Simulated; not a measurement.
Input:

```yaml
crystal:
  periodic: [false, false, false]
  atoms:
    - { symbol: W, position_ang: [0.0, 0.0, 0.0] }
    - { symbol: H, position_ang: [0.7888, 0.0, 1.7505] }
    - { symbol: O, position_ang: [1.9156, 0.0, 0.9539] }
    - { symbol: H, position_ang: [2.2528, -0.9519, 0.9343] }
    - { symbol: Cl, position_ang: [0.0, 2.39, 0.0] }
    - { symbol: O, position_ang: [-1.94, 0.0, 0.0] }
    - { symbol: H, position_ang: [-2.2771, -0.1263, 0.9437] }
    - { symbol: O, position_ang: [0.0, -1.94, 0.0] }
    - { symbol: H, position_ang: [0.3816, -2.2771, 0.8723] }
    - { symbol: O, position_ang: [0.0, 0.0, -1.94] }
    - { symbol: H, position_ang: [0.5278, 0.7924, -2.2771] }
basis:
  gaussian: { orbitals: def2-SVP }
hamiltonian:
  xc: { name: BHLYP }
  dispersion: d4
relax:
  f_tol: 0.15
  max_steps: 25
  restrain:
    - { distance: [1, 2], at: 2.21, k: 30.0 }
    - { distance: [0, 1], at: 1.72, k: 30.0 }
    - { distance: [0, 2], at: 1.94, k: 30.0 }
```

Launched with:

```bash
$ dft run input.yaml --threads 4 --pin off --max-ram 5120MiB --backend cpu --events-out ev --progress --plain --runs-dir out
```

Hardware: 4 threads of Arm Neoverse V1, with other jobs on the host.

Roughly how long does this run take, and how much memory?

65 s, with a peak of 0.35 GiB, for 18 ionic steps.
